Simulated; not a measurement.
Cu(NCMe)(SMe) (C3H6CuNS). The state is a singlet with charge 0. Geometry r2SCAN-D4/def2-SVP; atoms count from 1.

Cartesian coordinates in Å:
```
C -1.972 -0.539 -0.748
C -3.404 -0.692 -0.881
C 3.311 0.885 1.217
Cu 0.983 -0.230 -0.480
N -0.817 -0.419 -0.644
S 3.098 -0.047 -0.352
H -3.632 -1.351 -1.733
H -3.882 0.285 -1.054
H -3.829 -1.137 0.032
H 2.837 1.878 1.179
H 4.391 1.032 1.374
H 2.915 0.336 2.086
```

No other spin state of charge 0 was run.

Question: Estimate the Mulliken populations from the PBE0/def2-TZVP orbitals of the program.

Answer: 
```
atom  charge (e)  d electrons
  C1       -0.06            –
  C2       -0.25            –
  C3       -0.33            –
 Cu4       -0.03         9.79
  N5        0.10            –
  S6       -0.35            –
  H7        0.18            –
  H8        0.18            –
  H9        0.18            –
 H10        0.12            –
 H11        0.13            –
 H12        0.12            –
```
Mulliken values and Mayer orders depend strongly on the basis.

Question: And the Mayer bond orders between bonded heavy atoms (over 0.3)?

Answer: Cu4–N5 0.78 (1.82 Å); Cu4–S6 1.08 (2.13 Å); C1–C2 1.00 (1.45 Å); C1–N5 2.61 (1.17 Å); C3–S6 1.00 (1.84 Å).
